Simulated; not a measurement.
C3H6AlIn (`[AlH2][C]1=C[CH]1[InH2]`). Charge 0, multiplicity 1. In takes the def2 core potential.

```xyz
11

Al   -0.130   -1.207   -2.124
C     0.565   -0.177   -0.670
C     1.505    0.045    0.198
C     0.362    0.965    0.388
In   -1.094    0.728    1.947
H     0.766   -2.357   -2.743
H    -1.583   -0.888   -2.668
H     2.480   -0.228    0.570
H     0.505    1.984    0.022
H    -1.469   -0.914    2.370
H    -1.908    2.049    2.710
```

(1) What are the harmonic wavenumbers in cm⁻¹ at PBE0-D4/def2-TZVP (finite differences of forces, unscaled)? (An estimate is asked.)

(2) Is this a minimum?

(3) Give the ideal-gas thermochemistry at 298.15 K and 1 bar (rigid rotor, harmonic oscillator; point group C1, symmetry number 1).

(4) Rotational constants (cm⁻¹)?

## Answers

(1) Computed: 50, 86, 109, 161, 193, 247, 330, 458, 523, 531, 543, 591, 604, 770, 780, 819, 967, 1029, 1113, 1250, 1747, 1775, 1791, 1931, 1938, 3055, 3260.

(2) Yes, all 27 modes are real.

(3) Zero-point energy 159.4 kJ/mol; H(298) − E = 184.9 kJ/mol; entropy 395.3 J/(mol·K), of which translation 173.9, rotation 121.0, vibration 100.4; G(298) − E = 67.0 kJ/mol. Modes under 100 cm⁻¹ are hindered rotations or soft bends, so the harmonic entropy is rough.

(4) 0.1817, 0.02797, 0.02527.

Wall-clock times of runs on this molecule (11 atoms): PBE0-D4/def2-TZVP relaxation, 83 s; PBE0-D4/def2-TZVP vibrational analysis, 2.9 min. They ran on 4 threads of Arm Neoverse V2. The hosts were shared with other jobs. The program was a development build.
